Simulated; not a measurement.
Species: Cl4+. Configuration: [Ne] 3s1 3p2 (not the ground configuration). Method: Dirac Kohn-Sham, OLYP, spin-unpolarised, spherical densities, finite nucleus; open shells fill j = l - 1/2 first; Fermi nuclear charge, rms radius 3.3654 fm; computed with a radial shooting solver on a logarithmic mesh with Libxc functionals.

Radial electron density D(r) = 4 pi r^2 rho(r):

```
   r/bohr * D(r) (the largest magnitude, 19.6, reaches the edge; | marks zero)
 0.005981 |  *
 0.007543 |    *
 0.009589 |       *
  0.01209 |          *
  0.01525 |               *
  0.01939 |                     *
  0.02445 |                             *
  0.03083 |                                     *
   0.0392 |                                              *
  0.04943 |                                                    *
  0.06234 |                                                      *
  0.07925 |                                                   *
  0.09995 |                                             *
    0.126 |                                      *
   0.1602 |                                    *
   0.2021 |                                         *
   0.2548 |                                                 *
    0.324 |                                                     *
   0.4086 |                                              *
   0.5152 |                               *
    0.655 |                *
    0.826 |        *
    1.042 |       *
    1.324 |      *
     1.67 |    *
    2.106 | *
    2.677 |*
    3.377 *
    4.258 *
```

D(r) has 3 maxima, at r = 0.0618, 0.314, 1.14 bohr, and minima at 0.152, 1.02 bohr, inside which lie 2.17, 10.55 electrons.

Cost: the run behind this took 0.06 s of wall time on one thread (processor not recorded).
